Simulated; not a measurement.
Q: These are the eigenvalues of the occupied orbitals of an atom or ion with whole-number occupations (eV). Method: Dirac Kohn-Sham, PBE, spin-unpolarised, spherical densities, finite nucleus; Fermi nuclear charge, rms radius of each element as measured or else 0.836 A^(1/3) + 0.57 fm; computed with a radial shooting solver on a logarithmic mesh with Libxc functionals.

| orbital | eigenvalue |
|---|---|
| 1s1/2 | -98355.06 |
| 2s1/2 | -17893.99 |
| 2p1/2 | -17225.97 |
| 2p3/2 | -14475.54 |
| 3s1/2 | -4387.676 |
| 3p1/2 | -4082.373 |
| 3p3/2 | -3460.314 |
| 3d3/2 | -2961.153 |
| 3d5/2 | -2830.902 |
| 4s1/2 | -1045.650 |
| 4p1/2 | -910.6531 |
| 4p3/2 | -754.3032 |
| 4d3/2 | -534.9742 |
| 4d5/2 | -505.8413 |
| 4f5/2 | -219.5762 |
| 4f7/2 | -212.5358 |
| 5s1/2 | -200.4950 |
| 5p1/2 | -151.5368 |
| 5p3/2 | -118.8728 |
| 5d3/2 | -48.5841 |
| 5d5/2 | -44.1674 |
| 6s1/2 | -21.6785 |
| 6p1/2 | -10.3417 |
| 6p3/2 | -6.7906 |

Which element is it, and in what charge state? The configuration may be excited. Open shells, if any, are shared by 2j + 1.

A: Z = 86, radon, charge 0: Rn in [Rn]. The list shows which subshells hold electrons but not how many an open one holds; the 1s level, -3614.5 hartree, gives Z - s = 85.0 by -(Z - s)^2/2, which with screening and relativity narrows Z to a few neighbours, and the depths of the outer levels then fix element, charge and occupations together.

Timing: the run behind this took 0.2 s (wall time) on one thread (processor not recorded).
